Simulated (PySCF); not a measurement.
Predicted microwave data (wB97X-D/def2-SVPD in PySCF (dipole) on a GFN2-xTB geometry, gas phase) for one isomer of C4H7NO2:

```
Rotational constants : A = 5605, B = 1992, C = 1862 MHz
Dipole components    : |μa| = 1.76 D, |μb| = 1.36 D, |μc| = 0.00 D
Inertial defect      : -72.51 u·Å²
κ                    : -0.93
```

Question: Which structure is it? (One computed conformer of each.)
A. `[CH3:1]/[CH:2]=[N:3]\[CH2:4][O:5][CH:6]=[O:7]` with C2–N3–C4–O5 4°, N3–C4–O5–C6 116°, C4–O5–C6–O7 1°
B. `[H]/[N:1]=[CH:2]\[CH2:3][CH2:4][O:5][CH:6]=[O:7]` with N1–C2–C3–C4 -7°, C2–C3–C4–O5 61°, C3–C4–O5–C6 78°, C4–O5–C6–O7 1°
C. `[H]/[N:3]=[C:2](\[CH3:1])[CH2:4][O:5][CH:6]=[O:7]` with C1–C2–C4–O5 166°, C2–C4–O5–C6 -70°, C4–O5–C6–O7 -5°
D. `[N:1]#[C:2][CH2:3][O:4][CH2:5][CH2:6][OH:7]` with C2–C3–O4–C5 -67°, C3–O4–C5–C6 180°, O4–C5–C6–O7 65°, C5–C6–O7–H -56°
E. `[CH2:1]=[C:2]([O:3][CH3:4])[C:5]([NH2:6])=[O:7]` with C1–C2–O3–C4 0°, C1–C2–C5–N6 180°, C2–C5–N6–H 0° and 180°
F. `[NH2:1][C:2](=[O:3])[CH:4]1[CH2:5][O:6][CH2:7]1` with H–N1–C2–O3 0° and 180°, N1–C2–C4–C5 -48°, C2–C4–C5–O6 105°, C4–C5–O6–C7 11°, C5–O6–C7–C4 -11°, C2–C4–C7–O6 -105°

Answer: F. It is NC(=O)C1COC1, a near-prolate asymmetric top, point group Cs. The candidates at the same level (rigid rotor, commonest isotopes):

| SMILES | A (MHz) | B (MHz) | C (MHz) | μa (D) | μb (D) | μc (D) | Δ (u·Å²) | point group | rotor |
| --- | --- | --- | --- | --- | --- | --- | --- | --- | --- |
| N#CCOCCO | 8187 | 1203 | 1099 | 0.56 | 1.88 | 0.82 | -21.85 | C1 | near-prolate asymmetric top |
| NC(=O)C1COC1 | 5605 | 1992 | 1862 | 1.76 | 1.36 | 0.00 | -72.51 | Cs | near-prolate asymmetric top |
| [H]/N=C(\C)COC=O | 4846 | 1857 | 1805 | 2.53 | 1.54 | 0.82 | -96.41 | C1 | near-prolate asymmetric top |
| [H]/N=C\CCOC=O | 5320 | 1688 | 1566 | 0.26 | 0.89 | 1.58 | -71.50 | C1 | near-prolate asymmetric top |
| C/C=N\COC=O | 5129 | 1688 | 1460 | 1.87 | 1.77 | 1.46 | -51.91 | C1 | asymmetric top |
| C=C(OC)C(N)=O | 5026 | 2038 | 1463 | 3.57 | 2.33 | 0.00 | -3.21 | Cs | asymmetric top |

`C=C(OC)C(N)=O` has C 21 % too low; `N#CCOCCO` has A 46 % too high; `[H]/N=C\CCOC=O` has C 16 % too low; `C/C=N\COC=O` has C 22 % too low; `[H]/N=C(\C)COC=O` has A 14 % too low. In the right answer the mirror of this Cs structure is the ab plane, so μc vanishes by symmetry (the 0.01 D computed is a residue). No structure here is proved a minimum.

Time and hardware: 6 timed runs behind this (TDDFT wB97X-D/def2-SVPD; inputs of 14 atoms) needed 55 to 64 s of wall time each (median 62 s), on one thread of Arm Neoverse N1 (where recorded). Some hosts were shared, so the times are rough.
